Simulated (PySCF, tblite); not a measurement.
Compound: C6H11FO2.
SMILES with atom numbers: `[CH3:1][CH2:2][C@@H:3]1[O:4][CH2:5][CH2:6][C@H:7]([F:8])[O:9]1` (hydrogens: H10, H11, H12 on C1; H13, H14 on C2; H15 on C3; H16, H17 on C5; H18, H19 on C6; H20 on C7)

Structure optimised with GFN2-xTB, isolated species.

(1) What internal coordinates does the optimisation give?

## Answers

(1) 
```csv
bond,length (Å),order
C1–C2,1.522,single
C2–C3,1.524,single
C3–O4,1.399,single
O4–C5,1.412,single
C5–C6,1.530,single
C6–C7,1.527,single
C7–F8,1.362,single
C7–O9,1.392,single
C3–O9,1.410,single
"C1–H10, C1–H11, C1–H12",1.087,single
C2–H13,1.089,single
C2–H14,1.090,single
C3–H15,1.114,single
C5–H16,1.102,single
C5–H17,1.091,single
C6–H18,1.091,single
C6–H19,1.089,single
C7–H20,1.110,single
```

Bonds in one row agree within 0.01 Å and their mean is given. Orders are formal, as drawn. A selection of angles:
```csv
angle,degrees
C1–C2–C3,111.7
C2–C3–O4,108.6
C2–C3–O9,108.5
O4–C3–O9,111.7
C3–O4–C5,112.4
O4–C5–C6,110.6
C5–C6–C7,106.8
C6–C7–F8,110.6
C6–C7–O9,111.2
F8–C7–O9,106.7
C3–O9–C7,111.8
```

Dihedral angles: C1–C2–C3–O4 -174° (antiperiplanar); C2–C3–O4–C5 -179° (antiperiplanar); C3–O4–C5–C6 57° (synclinal); O4–C5–C6–C7 -53° (synclinal); C5–C6–C7–F8 172° (antiperiplanar); C6–C7–O9–C3 -58° (synclinal); C2–C3–O9–C7 179° (antiperiplanar).

O9 (cyclic ether oxygen) is bent (angle 111.8°). Of the pairs four or more bonds apart, O9···H12 is among the closest relative to their van der Waals radii: 2.59 Å, 95 % of the sum of Bondi's values. O4 (cyclic ether oxygen) is bent (angle 112.4°). The 6-membered ring C3–O4–C5–C6–C7–O9 has internal angles of 106.8° to 112.4° (sum 664°, against 720° for a flat polygon); it is puckered, 0.22 Å rms from its mean plane, widest ring torsion 60°.

Point group: C1 (no symmetry element, even within 0.4 Å). Its GFN2-xTB frequencies are all real (lowest 69 cm⁻¹). One conformer, not necessarily the lowest. 3 starts were optimised and ended at 0.00, 0.29 and 3.26 kcal/mol (GFN2-xTB); the lowest of these is shown.

These are computed values.

One of the runs behind this, the PBE0/pcSseg-1 NMR shielding run (20 atoms in its input), needed 72 s of wall time on one thread (processor not recorded).
